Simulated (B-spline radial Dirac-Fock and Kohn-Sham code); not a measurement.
**Th²¹⁺: scattering cross sections and density moments**

System: the Th²¹⁺ ion, configuration [Xe] 4f14 5d1.

Input file task.json (cfg lists n, l and occupation; rrms is the nuclear radius in fm):

```json
{"items": [{
  "Z": 90,
  "q": 21,
  "cfg": [[1, 0, 2], [2, 0, 2], [2, 1, 6], [3, 0, 2], [3, 1, 6], [3, 2, 10], [4, 0, 2], [4, 1, 6], [4, 2, 10], [4, 3, 14], [5, 0, 2], [5, 1, 6], [5, 2, 1]],
  "A": 232,
  "rrms": 5.7848,
  "do": ["scatter"],
  "s": [0.0, 0.05, 0.1, 0.15, 0.2, 0.25, 0.3, 0.35, 0.4, 0.45, 0.5, 0.6, 0.7, 0.8, 0.9, 1.0, 1.1, 1.2, 1.4, 1.6, 1.8, 2.0, 2.5, 3.0, 3.5, 4.0, 5.0, 6.0],
  "pz": [0, 0.1, 0.14, 0.18, 0.25, 0.34, 0.46, 0.63, 0.86, 1.2, 1.6, 2.2, 2.9, 4.0, 5.4, 7.4, 10.0, 14.0, 19.0, 25.0, 34.0],
  "hv_scatter": [1000, 8047.8, 20000, 30000, 50000, 100000, 500000, 1000000]
}]}
```

Launch: `python xray_run.py task.json out`

Level of theory: configuration-average Dirac-Fock orbitals; a radial B-spline solver.

```
Sum of ⟨r⟩                          : 21.17 bohr
Sum of ⟨r²⟩                         : 10.56 bohr²
Sum of ⟨1/r⟩                        : 738.56 per bohr
Langevin diamagnetic susceptibility : -8.37 × 10⁻⁶ cm³/mol
Lamb shielding (α²/3)Σ⟨1/r⟩         : 13110 ppm
```

Coherent scattering is the Thomson cross section weighted by f₀², without anomalous dispersion; incoherent scattering is Klein-Nishina weighted by S. The Lamb formula is the non-relativistic shielding expression. Electron correlation is left out. A dash stands where the photon energy is too low for the impulse approximation behind that column.

| hν (keV) | coherent (b) | incoherent (b) | incoherent per electron (b) |
| --- | --- | --- | --- |
| 1 | 3144 | – | – |
| 8.0478 | 2177 | 5.622 | 0.0815 |
| 20 | 952.1 | 14.25 | 0.206 |
| 30 | 568.5 | 18.73 | 0.271 |
| 50 | 277.4 | 23.75 | 0.344 |
| 100 | 91.43 | 26.73 | 0.387 |
| 500 | 5.084 | 19.23 | 0.279 |
| 1000 | 1.342 | 14.36 | 0.208 |

Incoherent scattering overtakes coherent scattering between 100 and 500 keV.

Values without a named source are computed, but for edge energies of neutral atoms, which are taken from tables.
